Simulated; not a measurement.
Reactions of CH5FOSSi, SMILES `OC[SiH](F)S`.

Calculated with an electronic-structure code (gas phase, PBE0-D4/def2-TZVP geometries, no zero-point term in ΔE). CBS: MP2 limit from def2 TZ/QZ plus the TZ coupled-cluster correction, frozen cores. This one scheme is used for every species. DFT in def2-TZVPP. Elements past krypton have def2 core potentials. For In outer-core shells are correlated without core-valence functions, which leaves a few kJ/mol of doubt a bond. Each species was taken in one conformer, which may not be the lowest.

```csv
reaction,CCSD(T)/CBS(def2) (kcal/mol)
`OC[SiH](F)S` + `CN[SiH](C)O` → `OC[SiH](O)F` + `CN[SiH](C)S`,-0.7
`OC[SiH](F)S` + `CB(O)F` → `F[SiH](F)S` + `CB(O)CO`,0.2
`OC[SiH](F)S` + `F[SiH3]` → `F[SiH2][SiH](F)S` + CH₃OH,1.6
`OC[SiH](F)S` + `CSC=N` → `CS[SiH](F)S` + `N=CCO`,-18.3
`OC[SiH](F)S` + `CNCO` → `C[SiH](F)S` + `OCNCO`,-16.4
`OC[SiH](F)S` + `C[N](C)[In]([NH2])[Cl]` → `N[SiH](F)CO` + `C[N](C)[In]([SH])[Cl]`,-21.1
`OC[SiH](F)S` + `FC#CS` → `F[SiH](S)S` + `OCC#CF`,?
`OC[SiH](F)S` + SiH₄ → `F[SiH]([SiH3])S` + CH₃OH,?
`OC[SiH](F)S` + `C=C=CCF` → `OC[SiH](F)CF` + `C=C=CS`,26.5
`OC[SiH](F)S` + `C[CH2][InH][NH2]` → `OC[SiH2]F` + `C[CH2][In]([NH2])[SH]`,?
```

Fill in the missing values. (Best estimate.)

The calculation gave: `OC[SiH](F)S` + `FC#CS` → `F[SiH](S)S` + `OCC#CF`: -23.2 kcal/mol; `OC[SiH](F)S` + SiH₄ → `F[SiH]([SiH3])S` + CH₃OH: -0.7 kcal/mol; `OC[SiH](F)S` + `C[CH2][InH][NH2]` → `OC[SiH2]F` + `C[CH2][In]([NH2])[SH]`: -6.6 kcal/mol.

Largest T1 diagnostic: 0.014, for `C[N](C)[In]([SH])[Cl]`.

Wall-clock times of runs on species here (5 to 14 atoms): PBE0-D4/def2-TZVPP single point (30 runs), 0.45 to 6 s each on 2 to 4 threads, plus one NVIDIA H100 GPU for 3 of the runs; PBE0-D4/def2-TZVP vibrational analysis (24 runs), 7.5 s to 4.4 min each on 2 to 4 threads. They ran on various AMD EPYC, Arm Neoverse and Intel Xeon processors (where recorded). Some hosts and some GPUs were shared, and the program was a development build.
